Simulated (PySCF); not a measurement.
C₇H₈CuN, charge +1, doublet (typed; the unrestricted solution is spin-contaminated), at the geometry of the source list (the multiplicity is a formal guess), with bond 15-12 at 2.2 times its length; HF/STO-3G in PySCF.

The PySCF input:
```python
from pyscf import gto, scf

mol = gto.Mole()
mol.atom = '''
    Cu   -0.15700000   -0.05940000   -0.22970000
    C    -2.08770000   -0.64720000   -0.99490000
    C    -1.12710000   -1.60180000   -1.39060000
    C    -0.17370000   -0.95050000   -2.20060000
    C    -0.54490000    0.40630000   -2.30600000
    C    -1.72780000    0.59380000   -1.56120000
    H    -2.98270000   -0.84810000   -0.42900000
    H    -1.16110000   -2.65790000   -1.17820000
    H     0.64870000   -1.42200000   -2.71350000
    H    -0.05480000    1.14980000   -2.91310000
    H    -2.29980000    1.50530000   -1.50130000
    C     2.20380000    0.85620000    3.28850000
    N     1.44550000    0.56290000    2.16050000
    C     0.81160000    0.31330000    1.21620000
    H     2.04320000    3.20228000    3.77492000
    H     3.24720000    0.59390000    3.10520000
    H     1.82920000    0.28290000    4.13840000
'''
mol.basis = 'sto-3g'
mol.charge = 1
mol.spin = 1
mol.verbose = 3
mol.build()

mf = scf.UHF(mol)
mf.kernel()
mo_i, mo_e, stable_i, stable_e = mf.stability(internal=True, external=True, return_status=True, nroots=6, tol=1e-6)
print('internally stable:', stable_i, ' externally stable:', stable_e)
if not stable_i:
    umf = mf.copy()
    umf.scf_summary = {}
    umf.kernel(umf.make_rdm1(mo_i, mf.mo_occ))
mf.analyze()
```

Output, abridged:

```
SCF not converged.
SCF energy = -1940.25135710073 after 50 cycles  <S^2> = 1.7655979  2S+1 = 2.8394351
<class 'pyscf.scf.uhf.UHF'> wavefunction has an internal instability
<class 'pyscf.scf.uhf.UHF'> wavefunction has an real -> complex instability
<class 'pyscf.scf.uhf.UHF'> wavefunction has an UHF/UKS -> GHF/GKS instability
internally stable: False  externally stable: False
SCF not converged.
SCF energy = -1940.26721205287 after 50 cycles  <S^2> = 2.4475343  2S+1 = 3.2848344
**** MO energy ****
                             alpha | beta                alpha | beta
[...]
To work with the spin densities directly, `use mulliken_meta_spin()` only printing them here.

 ** Mulliken spin pop alpha/beta on meta-lowdin orthogonal AOs **
 ** Mulliken Spin Density (per atom)  **
spin density of  0 Cu =      0.00125
spin density of  1 C =     -0.00014
spin density of  2 C =     -0.00305
spin density of  3 C =     -0.00049
spin density of  4 C =     -0.00100
spin density of  5 C =     -0.00370
spin density of  6 H =      0.00002
spin density of  7 H =      0.00006
spin density of  8 H =      0.00001
spin density of  9 H =      0.00005
spin density of  10 H =      0.00011
spin density of  11 C =      0.12701
spin density of  12 N =     -0.08043
spin density of  13 C =     -0.00818
spin density of  14 H =      0.98069
spin density of  15 H =     -0.00612
spin density of  16 H =     -0.00608
 ** Mulliken pop alpha/beta on meta-lowdin orthogonal AOs **
 ** Mulliken atomic charges   ( Nelec_alpha | Nelec_beta ) **
charge of  0Cu =      1.61378  (    13.69373     13.69248 )
charge of  1C =     -0.14722  (     3.07354      3.07368 )
charge of  2C =     -0.15353  (     3.07524      3.07829 )
charge of  3C =     -0.14782  (     3.07367      3.07416 )
charge of  4C =     -0.14743  (     3.07322      3.07421 )
charge of  5C =     -0.15293  (     3.07461      3.07832 )
charge of  6H =      0.11069  (     0.44466      0.44465 )
charge of  7H =      0.10887  (     0.44559      0.44553 )
charge of  8H =      0.10991  (     0.44505      0.44504 )
charge of  9H =      0.11009  (     0.44498      0.44493 )
charge of  10H =      0.10913  (     0.44549      0.44538 )
charge of  11C =     -0.10538  (     3.11619      2.98918 )
charge of  12N =      0.12667  (     3.39645      3.47688 )
charge of  13C =     -0.53369  (     3.26275      3.27093 )
charge of  14H =     -0.00983  (     0.99526      0.01457 )
charge of  15H =      0.05436  (     0.46976      0.47588 )
charge of  16H =      0.05432  (     0.46980      0.47588 )

WARN: System has nonzero charge 1; the dipole moment is origin-dependent.
Location of origin: [0. 0. 0.]

Dipole moment(X, Y, Z, Debye): -3.07490, -2.13590, -4.88448
```

Convergence was not reached.
